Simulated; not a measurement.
Reaction (formal exchange of groups at the Si–C bond): `FC([SiH3])[SiH2]S` + `[OH][GeH3]` → `[OH][GeH2][SiH2]S` + `FC[SiH3]`

Isolated molecules relaxed with PBE0-D4/def2-TZVP; ΔE leaves out vibrations. CCSD(T)/CBS is the MP2 limit (def2-TZVPP, def2-QZVPP) plus CCSD(T) − MP2 in def2-TZVPP, frozen cores. Functionals use def2-TZVPP. B3LYP here is the variant with VWN-RPA as its local correlation; programs differ in this. For Ge outer-core shells are correlated without core-valence functions, which leaves a few kJ/mol of doubt a bond. Scalar relativity is left out up to krypton. Each species was taken in one conformer, which may not be the lowest.

Question: Is it downhill or uphill in electronic energy at CCSD(T)/CBS, and by how much? (Best estimate.)

Answer: the program gave: Downhill: ΔE = -24.5 kJ/mol.

Question: What do these levels give: PBE0-D4, B3LYP-D4, ωB97M-V, r2SCAN, B3LYP, HF/def2-TZVPP, MP2/def2-TZVPP, CCSD/def2-TZVPP, HF/def2-QZVPP, MP2/def2-QZVPP, HF/CBS(def2), MP2/CBS(def2)? (Best estimate.)

Answer: the program gave: PBE0-D4 -29.6, B3LYP-D4 -25.6, ωB97M-V -20.4, r2SCAN -25.4, B3LYP -27.3, HF/def2-TZVPP -21.3, MP2/def2-TZVPP -21.7, CCSD/def2-TZVPP -23.4, HF/def2-QZVPP -20.2, MP2/def2-QZVPP -22.2, HF/CBS(def2) -20.0, MP2/CBS(def2) -23.2 kJ/mol.

Largest T1 diagnostic among the species: 0.012.

Wall-clock times of runs on species here (6 to 12 atoms): PBE0-D4/def2-TZVPP single point (4 runs), 0.4 to 2.9 s each; CCSD(T)/def2-TZVPP single point (4 runs), 2.5 s to 1.9 min each. They ran on 2 to 4 threads of various AMD EPYC, Arm Neoverse and Intel Xeon processors. The hosts were shared with other jobs. The program was a development build.
